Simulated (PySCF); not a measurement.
Input for PySCF:
```python
from pyscf import gto, scf, cc

mol = gto.Mole()
mol.atom = '''
    Si   -0.94269567    0.01012546   -0.02707879
    Cl    0.98099277   -0.01053681    0.02817887
    H    -1.72598901    1.23865864   -0.06654742
    H    -1.75314884   -1.20128934   -0.03339030
'''
mol.basis = 'cc-pvdz'
mol.charge = 1
mol.verbose = 4
mol.build()

mf = scf.RHF(mol)
mf.kernel()

mycc = cc.CCSD(mf, frozen=10)
mycc.kernel()
et = mycc.ccsd_t()
print('E(CCSD(T)) = %.10f' % (mycc.e_tot + et))
```

Question: What is the computed T1 diagnostic (PySCF with CCSD(T)/cc-pVDZ)?

Answer: 0.015

Question: What SCF-reference Mulliken (on the basis functions themselves) charges in atom order does CCSD(T)/cc-pVDZ give?

Answer: Si1 0.83, Cl2 0.05, H3 0.06, H4 0.06

Question: Estimate the MP2 correlation energy that CCSD(T)/cc-pVDZ returns for this input.

Answer: -0.2146 Eh

Question: What is the computed nuclear repulsion energy (CCSD(T)/cc-pVDZ)?

Answer: 81.8539 Eh

Question: What is the computed SCF-reference HOMO-LUMO gap (CCSD(T)/cc-pVDZ)?

Answer: 13.27 eV

Question: What is the computed SCF-reference HOMO energy (CCSD(T)/cc-pVDZ)?

Answer: -19.33 eV
